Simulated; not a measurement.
All-electron atom: Co XIX in [He] 2s2 2p5.

All-electron calculation, scalar-relativistic Kohn-Sham, r2SCAN, spin-polarised, spherical densities, finite nucleus; open shells are filled with parallel spins first; meta-GGA in the generalised Kohn-Sham scheme; Fermi nuclear charge, rms radius 3.7875 fm. Program: a radial shooting solver on a logarithmic mesh with Libxc functionals.

Energy parts (hartree):
part                       energy
total                 -1195.91852
kinetic                1213.85283
electron-nucleus      -2580.92523
Hartree                 210.30094
exchange-correlation    -39.14706

Orbitals (lengths in bohr, moments of r in powers of bohr; r(max) is where P^2 peaks):
| orbital | occ. | eigenvalue (hartree) | r(max) | <r> | <r^2> |
|---|---|---|---|---|---|
| 1s up | 1 | -307.6845 | 0.03677 | 0.05613 | 0.004237 |
| 1s down | 1 | -307.4586 | 0.03676 | 0.05609 | 0.004230 |
| 2s up | 1 | -58.28553 | 0.2093 | 0.2470 | 0.07166 |
| 2s down | 1 | -57.95666 | 0.2096 | 0.2476 | 0.07200 |
| 2p up | 3 | -53.91750 | 0.1680 | 0.2158 | 0.05664 |
| 2p down | 2 | -53.49299 | 0.1684 | 0.2165 | 0.05707 |

The highest occupied level is 2p down at -1455.6 eV. The density falls to 0.001 e/bohr^3 at r = 0.83 bohr. The electron density at the nucleus is 1.726e+04 e/bohr^3 (large components only). The spin density at the nucleus is -1.969 e/bohr^3 (1s -8.637, 2s 6.668).

Time and hardware: the calculation behind this took 0.08 s on one thread (processor not recorded).
